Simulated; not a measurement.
Am10+, 85 electrons, occupied as [Hg] 5f3 6p2. All-electron calculation, Dirac Kohn-Sham, exchange-only PBE, spin-unpolarised, spherical densities, finite nucleus; open shells fill j = l - 1/2 first; Fermi nuclear charge, rms radius 5.9048 fm. Program: a radial shooting solver on a logarithmic mesh with Libxc functionals.

Unscreened Slater integrals over Kohn-Sham orbitals (cm^-1). Large and small components are both included. Empty in this configuration: 6p3/2.

\begin{tabular}{lr}
integral & value \\ \hline
F0(5f5/2,5f5/2) & 191340 \\
F2(5f5/2,5f5/2) & 98834 \\
F4(5f5/2,5f5/2) & 65890 \\
F0(5f5/2,6p1/2) & 161160 \\
G2(5f5/2,6p1/2) & 49628 \\
F0(5f5/2,6s1/2) & 168550 \\
G3(5f5/2,6s1/2) & 49676 \\
F0(5f5/2,5d5/2) & 211630 \\
F2(5f5/2,5d5/2) & 106570 \\
F4(5f5/2,5d5/2) & 70579 \\
G1(5f5/2,5d5/2) & 130470 \\
G3(5f5/2,5d5/2) & 81670 \\
G5(5f5/2,5d5/2) & 58674 \\
F0(5f5/2,6p3/2) & 149950 \\
F2(5f5/2,6p3/2) & 66218 \\
G2(5f5/2,6p3/2) & 35566 \\
G4(5f5/2,6p3/2) & 28335 \\
F0(6p1/2,6p1/2) & 145610 \\
F0(6p1/2,6s1/2) & 150270 \\
G1(6p1/2,6s1/2) & 104510 \\
F0(6p1/2,5d5/2) & 171000 \\
G3(6p1/2,5d5/2) & 24087 \\
F0(6p1/2,6p3/2) & 137960 \\
G2(6p1/2,6p3/2) & 71613 \\
F0(6s1/2,6s1/2) & 155620 \\
F0(6s1/2,5d5/2) & 180090 \\
G2(6s1/2,5d5/2) & 33364 \\
F0(6s1/2,6p3/2) & 141610 \\
G1(6s1/2,6p3/2) & 86207 \\
F0(5d5/2,5d5/2) & 241170 \\
F2(5d5/2,5d5/2) & 128130 \\
F4(5d5/2,5d5/2) & 87639 \\
F0(5d5/2,6p3/2) & 157700 \\
F2(5d5/2,6p3/2) & 57222 \\
G1(5d5/2,6p3/2) & 16408 \\
G3(5d5/2,6p3/2) & 16423 \\
F0(6p3/2,6p3/2) & 131870 \\
F2(6p3/2,6p3/2) & 72891 \\
\end{tabular}

The calculation behind this took 0.19 s on one thread (processor not recorded).
